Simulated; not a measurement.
(FSn)4S6 adamantane (Sn4S6F4) was relaxed with PBE-D4 (def2-SVP) in these states: charge +1 doublet, neutral singlet. The geometries follow in no particular order.

In the def2 sets Sn takes a core potential; there is no spin–orbit coupling.

A:

```tsv
atom	x (Å)	y (Å)	z (Å)
Sn1	-0.7384	-1.6980	1.3007
F2	-1.3730	-3.1589	2.4189
S3	-1.8256	0.2755	2.2346
Sn4	-0.9067	1.9465	0.7141
F5	-1.6863	3.6202	1.3290
S6	-1.6822	1.7453	-1.5897
Sn7	-0.6105	-0.3735	-2.1467
F8	-1.1360	-0.6953	-3.9927
S9	-1.4963	-2.2981	-0.9384
S10	1.8251	-0.2785	-2.2347
Sn11	2.2555	0.1255	0.1317
F12	4.1953	0.2323	0.2453
S13	1.6827	-1.7424	1.5916
S14	1.4964	2.2993	0.9362
```

B:

Cartesian coordinates in Å:
```
Sn -1.166 0.001 1.993
F -2.105 0.206 3.669
S -1.251 -2.362 1.440
Sn -0.037 -2.218 -0.657
F 0.054 -4.008 -1.375
S 2.327 -1.536 -0.463
Sn 2.149 0.824 0.238
F 3.977 1.346 0.576
S 1.076 0.922 2.453
S 1.282 2.343 -1.445
Sn -0.952 1.398 -1.573
F -1.919 2.451 -2.871
S -2.334 1.539 0.462
S -1.101 -0.905 -2.449
```

Q: Judge from the bond lengths which geometry belongs to which state (an estimate).

A: A is the neutral singlet (S6–Sn7 2.439 Å, Sn4–S6 2.439 Å, Sn11–S14 2.439 Å); B is the charge +1 doublet (S6–Sn7 2.468 Å, Sn4–S6 2.468 Å, Sn11–S14 2.468 Å).

At PBE-D4/def2-SVP the gap within one spin of the relaxed charge 1 doublet nearly closes, so an electron or hole may be smeared out by delocalisation error.

Of two timed runs behind this (PBE-D4/def2-SVP relaxation; inputs of 14 atoms), the shorter needed 31 s of wall time and the longer 54 s, on one NVIDIA H100 GPU, with 2 threads of AMD EPYC 7R13. Launch command: `dft run in.yaml --threads 2 --pin off --events-out ev --progress --plain --max-ram 32768MiB --backend cuda --devices 0, --max-vram 18GiB`. The hosts and some GPUs were shared with other jobs. The program was a development build.
